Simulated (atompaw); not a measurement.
## Cutoff test, Si, PAW (atompaw)

atompaw 4.2.0.5 input, output lines left out:

```
Si 14
GGA-PBE loggrid 1500 logderivrange -3 5 201
3 3 0 0 0 0
3 1 2
0 0 0
c
c
v
c
v
2
1.85 1.55 1.80 1.75
y
0.05
n
y
0.05
n
y
0.1
n
custom rrkj gramschmidtortho besselshape
3 1 vpsmatchnc
1.85
1.40
1.85
1.85
1.40
```

The pseudo-atom Hamiltonian at the reference potential is diagonalised in spherical Bessel functions j_l(qr) that vanish at 20 bohr, with q² up to the cutoff. All-electron valence levels (Ry): 3s -0.7915, 3p -0.3006.

Task: How do the lowest levels (Ry) of each channel move with the cutoff, and are there ghosts?

Result:

```csv
cutoff (Ry),s #1,p #1,p #2,d #1,f #1,f #2,Σ f·Δε (mRy)
8,-0.7902,-0.2997,0.0245,0.0550,0.1093,0.2332,4.7
10,-0.7910,-0.3003,0.0245,0.0549,0.1093,0.2332,1.7
12,-0.7913,-0.3005,0.0245,0.0549,0.1093,0.2332,0.8
15,-0.7914,-0.3005,0.0245,0.0548,0.1093,0.2332,0.5
18,-0.7914,-0.3006,0.0245,0.0547,0.1093,0.2332,0.4
400,-0.7915,-0.3007,0.0244,0.0546,0.1093,0.2332,0.0
```

Result: no extra level below or beside the all-electron valence levels (s, p, d, f tested); 10 mRy is reached at 8 Ry and 1 mRy at 12 Ry.

The atompaw run behind this took 0.35 s of wall time on one thread (processor not recorded).
